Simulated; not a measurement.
Results of a calculation; reference values are marked as such.
Problem. These are the eigenvalues of the occupied orbitals of an atom or ion with whole-number occupations (eV). Code: a radial shooting solver on a logarithmic mesh with Libxc functionals. Model: scalar-relativistic Kohn-Sham, PBE, spin-polarised, spherical densities, finite nucleus; Fermi nuclear charge, rms radius of each element as measured or else 0.836 A^(1/3) + 0.57 fm.

1s up: -165800.9
1s down: -165800.9
2s up: -32945.10
2s down: -32944.79
2p up: -25702.76
2p down: -25702.48
3s up: -8756.884
3s down: -8756.732
3p up: -6806.555
3p down: -6806.396
3d up: -5478.585
3d down: -5478.336
4s up: -2486.302
4s down: -2486.011
4p up: -1853.343
4p down: -1853.093
4d up: -1347.149
4d down: -1346.856
4f up: -855.6176
4f down: -855.3159
5s up: -675.5245
5s down: -674.5454
5p up: -468.1488
5p down: -467.0568
5d up: -288.5069
5d down: -287.4681
6s up: -180.4840
6s down: -180.1631
6p up: -126.2137
6p down: -126.0547
5f up: -122.6005
5f down: -121.8204

Which element is it, and in what charge state? The configuration may be excited. Open shells, if any, are filled with parallel spins first.

Solution. Z = 106, seaborgium, charge +7: Sg7+ in [Xe] 4f14 5d9 5f14 6s2 6p6. The list shows which subshells hold electrons but not how many an open one holds; the 1s level, -6093.1 hartree, gives Z - s = 110.4 by -(Z - s)^2/2, which with screening and relativity narrows Z to a few neighbours, and the depths of the outer levels then fix element, charge and occupations together.

Time and hardware: the calculation behind this took 0.36 s on one thread (processor not recorded).
